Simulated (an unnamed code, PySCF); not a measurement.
Species: TeCl (charge +1, singlet). 
Geometry from a B3LYP-D3(BJ)/def2-TZVP (unnamed code) optimisation:
```xyz
2

Te     0.0000     0.0000    -0.5524
Cl     0.0000     0.0000     1.6897
```
Charge +1, spin multiplicity 1. This closed-shell singlet is an excited state: TeCl+ is valence-isoelectronic with O2 and has a triplet ground state. All values below are for ionisation from the singlet.

Wanted: vertical ionisation energy (to the doublet state of charge +2; each state is the SCF solution reached for its spin; the UHF <S^2> is 1.49 for the doublet (pure: 0.75); for the doublet T1 is 0.107; for the singlet the Hartree-Fock reference is unstable and T1 is 0.024), in eV. Frozen core in correlated methods unless marked; unrestricted references for open shells; no spin-orbit coupling. Frozen are the shells of the preceding noble gas and the d and f shells that filled before the atom's block. Past Kr the def2 sets carry scalar-relativistic core potentials. Basis-set limits of correlation are two-point, X^-3; Hartree-Fock from the larger set. The bracket is a focal-point correction in the basis named.

```tsv
level	program	vertical ionisation energy (eV)
HF/def2-TZVPPD	unnamed code	14.84
HF/def2-QZVPPD	unnamed code	14.84
SVWN5/def2-TZVPD	unnamed code	15.78
r2SCAN/def2-TZVPD	unnamed code	15.60
PBE0/def2-TZVPD	unnamed code	15.73
M06-2X/def2-TZVPD	PySCF	15.70
CAM-B3LYP/def2-TZVPD	unnamed code	15.88
wB97M-V/def2-TZVPD	unnamed code	15.82
MP2/def2-SVPD	unnamed code	15.95
MP2/def2-TZVPPD	unnamed code	16.29
MP2/CBS(def2-TZVPPD,def2-QZVPPD)	unnamed code	16.55
RI-MP2/def2-TZVPPD	unnamed code	16.29
RI-MP2/def2-QZVPPD	unnamed code	16.44
SCS-MP2/def2-QZVPPD	unnamed code	16.52
CCSD/def2-SVPD	unnamed code	15.55
CCSD/def2-TZVPPD	unnamed code	15.75
CCSD(T)/def2-SVPD	unnamed code	15.52
CCSD(T)/def2-TZVPPD	unnamed code	15.77
CCSD(T)/def2-QZVPPD	unnamed code	15.89
RI-MP2/CBS(def2-TZVPPD,def2-QZVPPD)+[CCSD(T)-MP2]/def2-TZVPPD	unnamed code	16.03
CCSD(T)/CBS(def2-TZVPPD,def2-QZVPPD)	unnamed code	15.98
```

For comparison, minus the highest occupied orbital energy (PySCF): 14.52 eV at M06-2X/def2-TZVPD, 12.18 eV at BP86/def2-TZVPD, 12.01 eV at M06-L/def2-TZVPD.
